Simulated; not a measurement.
Harmonic frequencies (cm⁻¹) at PBE0-D4/def2-TZVP from the program: 133, 209, 254, 272, 324, 340, 688, 723, 833, 856, 878, 904, 950, 1577, 2286, 3499, 3628, 3727.

Each molecule was computed in one conformer, which needn't be the lowest.

Which molecule is it?
A. `C[SiH][SeH]`•
B. `N[Si](N)F`•
C. `[NH][SiH](N)F`•
D. `C=C[Si](F)Cl`•

C.

Wall-clock times of runs on species here: PBE0-D4/def2-TZVP vibrational analysis (4 runs), 54 s to 3.8 min each. They ran on 2 to 4 threads of Arm Neoverse V2 or Intel Xeon Platinum 8488C (where recorded). Some shared hosts; development build.
